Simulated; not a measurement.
A set of 12 reactions (ligand exchange), with CCSD(T)/CBS values in kJ/mol:

```csv
reaction,ΔE
`[OH][GeH]([OH])[O][SiH3]` + `[OH][Mg][Cl]` → `[SiH3][O][Mg][Cl]` + `[OH][GeH]([OH])[OH]`,-20.5
`CBCC(O)=S` + H₂Te → `CB[TeH]` + `CC(O)=S`,-94.6
`FB[SiH2][SiH3]` + `[OH][Mg][N]([SiH3])[SiH3]` → `[SiH3][O][Mg][N]([SiH3])[SiH3]` + `FB[SiH3]`,-116.2
`O[SiH](O)[SiH3]` + `B[SiH2]N` → `B[SiH2]N[SiH3]` + `O[SiH2]O`,-65.6
`C=[N][Al]([SiH3])[SiH3]` + `[OH][Al]([OH])[OH]` → `[OH][Al]([OH])[O][SiH3]` + `C=[N][AlH][SiH3]`,-95.0
`O=C([SiH3])[SiH](O)Cl` + `O[Si](O)(F)Cl` → `O[Si](F)(Cl)O[SiH3]` + `O=C[SiH](O)Cl`,-119.8
`CBN[SiH3]` + `[OH][Ga]([OH])[Br]` → `[OH][Ga]([Br])[O][SiH3]` + `CBN`,-61.0
`[CH3][GeH2][I]` + CH₃NH₂ → `C[NH][GeH2][CH3]` + HI,90.7
`[OH][GeH]([OH])[O][SiH3]` + `[NH2][SnH2][OH]` → `[OH][SnH2][NH][SiH3]` + `[OH][GeH]([OH])[OH]`,35.1
`[CH3][GeH2][I]` + CH₃SH → `C[S][GeH2][CH3]` + HI,43.7
`CBN[SiH3]` + NH₃ → `CBN` + `N[SiH3]`,-2.8
`[SiH3][O][InH][Br]` + `O[SiH2]S` → `[SiH3]O[SiH2]S` + `[OH][InH][Br]`,5.4
```

Program: an electronic-structure code. Geometries: PBE0-D4/def2-TZVP. ΔE: electronic, gas phase. CBS: MP2 limit from def2 TZ/QZ plus the TZ coupled-cluster correction, frozen cores. This one scheme is used for every species. Functionals use def2-TZVPP. B3LYP here is the variant with VWN-RPA as its local correlation; programs differ in this. def2 core potentials past Kr. For Br, Ga, Ge, I, In, Mg, Sn, Te outer-core shells are correlated without core-valence functions, which leaves a few kJ/mol of doubt a bond. Scalar relativity is left out up to krypton. One conformer a species, not always the lowest.

**Question.** Give the mean, mean absolute and largest difference (level minus CCSD(T)/CBS, kJ/mol) for: PBE-D4, B3LYP-D4, ωB97X-V, PBE, r2SCAN, B3LYP, SCS-MP2/def2-TZVPP, CCSD/def2-TZVPP, CCSD(T)/def2-TZVPP, HF/def2-QZVPP, MP2/def2-QZVPP, SCS-MP2/def2-QZVPP, HF/CBS(def2), MP2/CBS(def2). (Estimate.)

**Answer.** Computed: 
```csv
level,mean,mean absolute,largest
PBE-D4,8.5,10.9,30.8
B3LYP-D4,1.1,2.9,6.2
ωB97X-V,1.6,2.8,9.5
PBE,8.2,10.8,29.2
r2SCAN,2.9,3.9,11.8
B3LYP,0.5,3.5,-9.4
SCS-MP2/def2-TZVPP,-4.1,4.8,-13.2
CCSD/def2-TZVPP,-1.7,3.3,-7.2
CCSD(T)/def2-TZVPP,-0.8,2.0,-8.5
HF/def2-QZVPP,-7.5,14.9,-35.8
MP2/def2-QZVPP,-2.3,3.3,-9.1
SCS-MP2/def2-QZVPP,-3.9,4.6,-14.2
HF/CBS(def2),-7.6,15.1,-36.2
MP2/CBS(def2),-1.7,3.6,-8.3
```

The largest T1 diagnostic in the set is 0.017, for `CC(O)=S` (customary mark 0.02).

CCSD(T)/CBS is a level of theory with its own doubt, and the functionals carry their triple-zeta basis error, so these figures describe this set and don't rank the functionals.

Wall times of runs on species here (2 to 15 atoms): PBE-D4/def2-TZVPP single point (42 runs), 0.3 to 4.4 s each on 2 to 4 threads, plus one NVIDIA H100 GPU for 2 of the runs; wB97X-V/def2-TZVPP single point (42 runs), 0.75 to 16 s each on 2 to 4 threads, plus one NVIDIA H100 GPU for 2 of the runs; MP2/def2-QZVPP single point (33 runs), 2.7 to 40 s each on 2 to 4 threads, plus one NVIDIA H100 GPU for 4 of the runs; PBE0-D4/def2-TZVP vibrational analysis (36 runs), 1.5 s to 4.7 min each on 2 to 4 threads, plus one NVIDIA H100 GPU for 3 of the runs. They ran on various AMD EPYC, Arm Neoverse and Intel Xeon processors (where recorded). Some hosts and some GPUs were shared with other jobs. The program was a development build.
